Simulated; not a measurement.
Calculated with an electronic-structure code (gas phase, PBE0-D4/def2-TZVP geometries, no zero-point term in ΔE). CBS: MP2 limit from def2 TZ/QZ plus the TZ coupled-cluster correction, frozen cores. Double bonds are as drawn, so ΔE can hold a change between cis and trans. Functionals use def2-TZVPP. B3LYP here is the variant with VWN-RPA as its local correlation; programs differ in this. Each species was taken in one conformer, which may not be the lowest.

Consider the formal exchange of groups at the Si–C bond: `OBC(F)[SiH3]` + `C/C=N/C` → `C/N=C(\C)[SiH3]` + `OBCF`.

| level | ΔE (kJ/mol) | difference from CCSD(T)/CBS |
| --- | --- | --- |
| PBE-D4 | 19.5 | 4.0 |
| r2SCAN-D4 | 19.8 | 4.3 |
| PBE0-D4 | 18.8 | 3.3 |
| B3LYP-D4 | 17.9 | 2.4 |
| ωB97X-V | 18.1 | 2.6 |
| ωB97M-V | 18.6 | 3.1 |
| B2PLYP | 18.9 | 3.4 |
| PBE | 21.7 | 6.2 |
| r2SCAN | 20.5 | 5.0 |
| PBE0 | 20.8 | 5.3 |
| B3LYP | 21.3 | 5.8 |
| HF/def2-TZVPP | 21.0 | 5.5 |
| MP2/def2-TZVPP | 14.9 | -0.6 |
| SCS-MP2/def2-TZVPP | 15.4 | -0.1 |
| CCSD/def2-TZVPP | 17.3 | 1.8 |
| CCSD(T)/def2-TZVPP | 16.3 | 0.8 |
| HF/def2-QZVPP | 20.8 | 5.3 |
| MP2/def2-QZVPP | 14.3 | -1.2 |
| SCS-MP2/def2-QZVPP | 14.9 | -0.6 |
| HF/CBS(def2) | 20.7 | 5.2 |
| MP2/CBS(def2) | 14.1 | -1.4 |
| CCSD/CBS(def2) | 16.5 | 1.0 |
| CCSD(T)/CBS | 15.5 | 0 |

Largest T1 diagnostic among the species: 0.013.

The D4 term adds −3.4 kJ/mol with B3LYP and −2.0 kJ/mol with PBE0; it sums over pairs of atoms, weighted by their polarisabilities, and B3LYP, whose exchange is more repulsive, gets the larger term. In def2-TZVPP, CCSD(T) changes the Hartree–Fock value by −4.7 kJ/mol (the triples alone add −1.0 kJ/mol) and MP2 changes it by −6.1 kJ/mol.

CCSD(T)/CBS has its own doubt, a few kJ/mol and more with outer-core shells, so smaller differences from it don't rank the levels.

Wall times of runs on species here (8 to 14 atoms): PBE-D4/def2-TZVPP single point (4 runs), 2.1 to 3.3 s each; B3LYP-D4/def2-TZVPP single point (4 runs), 2.9 to 6 s each; wB97X-V/def2-TZVPP single point (4 runs), 6.5 to 9.5 s each; wB97M-V/def2-TZVPP single point (4 runs), 8.5 to 14 s each; PBE0-D4/def2-TZVP relaxation (4 runs), 21 to 54 s each; CCSD(T)/def2-TZVPP single point (4 runs), 57 s to 4.8 min each. They ran on 2 to 4 threads of Arm Neoverse V1 or Arm Neoverse V2. The hosts were shared, and the program was a development build.
